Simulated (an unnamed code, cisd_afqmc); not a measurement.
System: B2O2, charge 0, singlet. B2O2 (SMILES B(=O)B=O).
B3LYP-D3(BJ)/def2-TZVP minimum from the unnamed code:
```xyz
4

O      0.0000     0.0000    -2.0159
B      0.0000     0.0000    -0.8179
B      0.0000     0.0000     0.8179
O      0.0000     0.0000     2.0159
```

Atomisation energy term by term, kcal/mol (programs: unnamed code, cisd_afqmc). UHF or UKS for unpaired electrons; spin-orbit terms are left out. Cores are frozen in correlated methods. Rows without X2C or -DK are non-relativistic. AFQMC/CISD: phaseless, guided by CISD from CCSD amplitudes; bars are statistical, one sigma. Outlying blocks are dropped, and bars are widened where a walk drifts. Over all cases where full CI ran beside it in this data, AFQMC minus full CI had a median of +0.1 mEh and passed +0.4 mEh in a tenth of the cases. CBS(X,Y): correlation extrapolated as X^-3, Hartree-Fock from the larger set (Q,5: extrapolated as (X+1)exp(-9√X)). A bracket is a step between two methods taken in the basis named. '+ core + X2C': CCSD(T) terms for core correlation (cc-pwCVTZ) and scalar relativity (cc-pVTZ-DK). Where a partner has so few electrons that a lower coupled-cluster level is exact, that level stands in.

| term | basis | kcal/mol |
|---|---|---|
| Hartree-Fock | CBS(cc-pVQZ,cc-pV5Z) | 357.13 |
| CCSD correlation | CBS(cc-pVQZ,cc-pV5Z) | 130.78 |
| (T) | CBS(cc-pVQZ,cc-pV5Z) | 15.54 |
| CCSDT(Q) - CCSD(T) | cc-pVTZ | 0.69 |
| core correlation | cc-pwCVTZ | 3.55 |
| scalar relativity | X2C, cc-pVTZ-DK | -0.45 |
| minus zero-point energy | B3LYP-D3(BJ)/def2-TZVP, harmonic | -8.79 |
| sum: D0 |  | 498.5 |

The step beyond CCSD(T) by other levels: AFQMC/CISD in cc-pVDZ 1.10 ± 0.30; CCSDT(Q) in cc-pVDZ 1.49; AFQMC/CISD in cc-pVTZ 0.64 ± 0.27; AFQMC/CISD in cc-pVQZ 0.46 ± 0.26 kcal/mol.
